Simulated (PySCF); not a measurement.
Ranking problems on computed properties.

Each SMILES stands for a single optimised conformer of the isolated species, non-relativistic unless stated; the electronic structure was computed with PySCF and density fitting.

The conformers computed, where there is a choice (atom-mapped SMILES and torsion angles):
- `[F:1][CH2:2][C:3]1=[CH:4][CH2:5][CH2:6]1`: F1–C2–C3–C4 117°
- `[CH3:1][C:2](=[O:3])[SiH2:4][C:5]#[C:6][SiH3:7]`: C1–C2–Si4–C5 33°
- `[CH:1]#[C:2][Si@@:3]([F:4])([C:5]#[C:6][CH3:7])[N:8]([CH3:9])[CH3:10]`: C2–Si3–N8–C9 154°
- `[CH3:1][SiH2:2][O:3][Si@H:4]([CH3:5])[N:6]([CH3:7])[CH3:8]`: C1–Si2–O3–Si4 55°, Si2–O3–Si4–C5 45°, O3–Si4–N6–C7 -42°
- `[CH3:1][CH:2]([CH3:3])[Si@@:4]([CH3:5])([OH:6])[SiH2:7][NH2:8]`: C1–C2–Si4–C5 78°, C2–Si4–Si7–N8 86°, H–O6–Si4–C2 -63°, H–N8–Si7–Si4 174°, H–N8–Si7–Si4 -48°
- `[NH2:1][c:2]1[cH:3][cH:4][cH:5][n:6][c:7]1[SiH2:8][S:9][SiH3:10]`: N6–C7–Si8–S9 -125°, C7–Si8–S9–Si10 54°, H–N1–C2–C3 17°, H–N1–C2–C3 161°
- `[CH2:1]=[C:2]=[CH:3][C@@H:4]([CH3:5])[F:6]`: C2–C3–C4–C5 117°

The conformers of `N#C[C@@H]1CC[SiH2]C/C1=C/F` and `CC[C@@](CO)(OC)O[SiH3]` aren't listed.

(1) Rank by HOMO energy, lowest first (PBE0/pcSseg-1 at GFN2-xTB geometries).
A. `N#C[C@@H]1CC[SiH2]C/C1=C/F`
B. `CC(=O)[SiH2]C#C[SiH3]`
C. `FCC1=CCC1`
D. `C#C[Si@@](F)(C#CC)N(C)C`

(2) Give the two extremes of that set in hartree.

(3) Rank by dipole moment, highest first (PBE0/pcSseg-1 at GFN2-xTB geometries).
A. `C#C[Si@@](F)(C#CC)N(C)C`
B. `C[SiH2]O[Si@H](C)N(C)C`
C. `[Si@](C)(C(C)C)(O)[SiH2]N`
D. `Nc1cccnc1[SiH2]S[SiH3]`

(4) By how much do the two ends of that ranking differ?

(5) Rank by smallest rotational constant, lowest first (GFN2-xTB).
A. `[C@H](F)(C=C=C)C`
B. `C[SiH2]O[Si@H](C)N(C)C`
C. `FCC1=CCC1`
D. `Nc1cccnc1[SiH2]S[SiH3]`
E. `C/N=C\C#C[C@@]1([SiH3])C[C@H]1F`

(6) Rank by HOMO–LUMO gap, highest first (PBE0/pcSseg-1 at GFN2-xTB geometries).
A. `C=C=C[C@@H](C)F`
B. `FCC1=CCC1`
C. `CC(=O)[SiH2]C#C[SiH3]`
D. `C[SiH2]O[Si@H](C)N(C)C`
E. `CC[C@@](CO)(OC)O[SiH3]`

(7) Give the two extremes of that set in kcal/mol.

Results:

(1) C (-7.40 eV), A (-7.23 eV), B (-6.87 eV), D (-6.53 eV).

(2) `FCC1=CCC1`: -0.272 Eh; `C#C[Si@@](F)(C#CC)N(C)C`: -0.240 Eh.

(3) D (3.08 D), A (2.90 D), C (1.88 D), B (1.53 D).

(4) By 1.55 D, between `Nc1cccnc1[SiH2]S[SiH3]` and `C[SiH2]O[Si@H](C)N(C)C`.

(5) E (0.483 GHz), D (0.549 GHz), B (0.746 GHz), A (1.659 GHz), C (2.011 GHz).

(6) E (8.43 eV), A (7.91 eV), B (7.47 eV), D (7.31 eV), C (5.61 eV).

(7) `CC(=O)[SiH2]C#C[SiH3]`: 129 kcal/mol; `CC[C@@](CO)(OC)O[SiH3]`: 195 kcal/mol.

Run times: 10 timed runs behind this (PBE0/pcSseg-1 NMR shielding; inputs of 13 to 23 atoms) needed 23 s to 2.1 min of wall time each (median 93 s), on one thread of various Arm Neoverse and Intel Xeon processors. The hosts were shared with other jobs.
